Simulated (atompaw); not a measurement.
# PBE PAW (atompaw) dataset for Pt (Z = 78), scalar-relativistic all-electron reference.

```
Element                 : Pt (Z = 78)
Generator               : atompaw 4.2.0.5
Type                    : PAW
Functional              : PBE
Relativity              : scalar-relativistic
Frozen core             : [Xe] 4f14
Valence charge          : 10
Reference configuration : 5d9 6s1 6p0
Partial waves           : 6s (bound); 6s channel at -0.05 Ry; 6p (bound, empty); 6p channel at 1.9 Ry; 5d (bound); 5d channel at 0.65 Ry
Local potential         : troulliermartins scheme with l = 3 at 0 Ry, radius 2.25 bohr
Core correction         : smooth core density matched at 2.75 bohr
Augmentation charge     : besselshape compensation charge, radius 2.35 bohr; PAW radius 3.00 bohr; waves and projectors: bloechl
```

Question: Is a potential produced?

Answer: No. atompaw 4.2.0.5 stopped with "atompaw: terminating projector 1000": the iteration for the Blöchl projector did not settle.

The atompaw run behind this lasted 6.3 s of wall time on one thread (processor not recorded).
